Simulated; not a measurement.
A structure relaxed at PBE0-D4/def2-TZVP, charge 0, multiplicity 1:

Cartesian coordinates in Å:
```
O 0.435 -2.731 1.280
Al 0.104 -1.262 0.512
C 0.113 0.634 0.969
Si -0.410 0.544 -0.851
O 0.365 1.444 -1.999
H 0.535 -3.566 0.825
H 1.217 0.724 1.003
H -0.314 1.330 1.691
H -1.880 0.803 -0.951
H -0.166 2.082 -2.478
```

Give its formula and SMILES.

CH5AlO2Si, `[OH][Al]1[CH2][SiH]1O`.

Summarise the bond lengths by kind.

1 × Al–O 1.690 Å; 2 × H–O 0.956 to 0.959 Å; 1 × Al–C 1.950 Å; 1 × Al–Si 2.321 Å; 1 × C–Si 1.896 Å; 2 × C–H 1.090 to 1.108 Å; 1 × O–Si 1.652 Å; 1 × H–Si 1.495 Å.

Results of the Gaussian-basis code of the program.

Wall-clock times of runs on this molecule (10 atoms): PBE0-D4/def2-TZVP relaxation, 18 s; PBE0-D4/def2-TZVP vibrational analysis, 73 s. They ran on 4 threads of Intel Xeon 6975P-C. The hosts were shared, and the program was a development build.
